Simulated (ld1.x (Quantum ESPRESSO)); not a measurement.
PBE PAW dataset for Cl, fully relativistic all-electron reference.

ld1.x (Quantum ESPRESSO) 7.5 input, shortened:

```
&input
   title='Cl', zed=17., rel=2, dft='PBE', iswitch=3,
   config='[Ne] 3s2 3p3', rel_dist='average'
 /
 &inputp
   pseudotype=3, lpaw=.true., tm=.true., lloc=-1, rcloc=0.65,
   nlcc=.false.,
   which_augfun='BESSEL', rmatch_augfun=0.55
 /
4
2S  1  0   2.00   0.00  0.60  0.70  0.0
3S  2  0   2.00   0.00  0.60  0.70  0.0
2P  2  1   6.00   0.00  0.60  0.75  0.0
3P  3  1   3.00   0.00  0.60  0.75  0.0
 &test
   configts(1)='2s2 2p6 3s2 3p3'
 /
```

Open shells are filled in proportion to 2j + 1 (rel_dist='average').

Task: Tests: 2s2 2p6 3s2 3p5; 2s2 2p6 3s2 3p4; 2s2 2p6 3s2 3p2; 2s2 2p6 3s2 3p5.3; 2s2 2p6 3s1 3p6; 2s2 2p5 3s2 3p5; 2s1 2p6 3s2 3p5. Which has the largest error in its energy relative to the reference configuration, and how large is it?

Result: 2s1 2p6 3s2 3p5, with +9.0 meV (all-electron minus pseudo) on +230.02 eV.

The ghost test of this file was not conclusive.

Cost: the calculation behind this needed 2.2 s (wall time) on one thread (processor not recorded).
